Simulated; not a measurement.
Reaction (substitution at a C–N bond): `C[N](C)[GaH2]` + `BN[SiH2]C` → `BN(C)[SiH2]C` + `C[NH][GaH2]`

Gas-phase electronic energies from the program, PBE0-D4/def2-TZVP geometries. CCSD(T)/CBS is the MP2 limit (def2-TZVPP, def2-QZVPP) plus CCSD(T) − MP2 in def2-TZVPP, frozen cores. This one scheme is used for every species. Functionals use def2-TZVPP. B3LYP here is the variant with VWN-RPA as its local correlation; programs differ in this. For Ga outer-core shells are correlated without core-valence functions, which leaves a few kJ/mol of doubt a bond. Scalar relativity is left out up to krypton. Each species was taken in one conformer, which may not be the lowest.

```tsv
species	B3LYP energy (Eh)
`C[N](C)[GaH2]`	-2060.73382
`BN[SiH2]C`	-412.16980
`BN(C)[SiH2]C`	-451.48549
`C[NH][GaH2]`	-2021.41458
```

(1) Work out ΔE.

Largest T1 diagnostic among the species: 0.015.

## Answers

(1) ΔE = (-451.48549) + (-2021.41458) − (-2060.73382) − (-412.16980) = 0.00355 Eh = +2.2 kcal/mol. CCSD(T)/CBS gives +1.8 kcal/mol.

Leaving LDA and LC-ωPBE aside and taking each functional with its dispersion term where it has one, the values, not all of them listed here, spread over 0.9 kcal/mol, from ωB97M-V to B97M-V.

Wall times of runs on species here (9 to 15 atoms): LC-wPBE/def2-TZVPP single point (4 runs), 1.8 to 4.2 s each; PBE0-D4/def2-TZVP vibrational analysis (4 runs), 68 s to 3.8 min each. They ran on 2 to 4 threads of Arm Neoverse V1 or Arm Neoverse V2 (where recorded). Some hosts were shared, so the times are rough. The program was a development build.
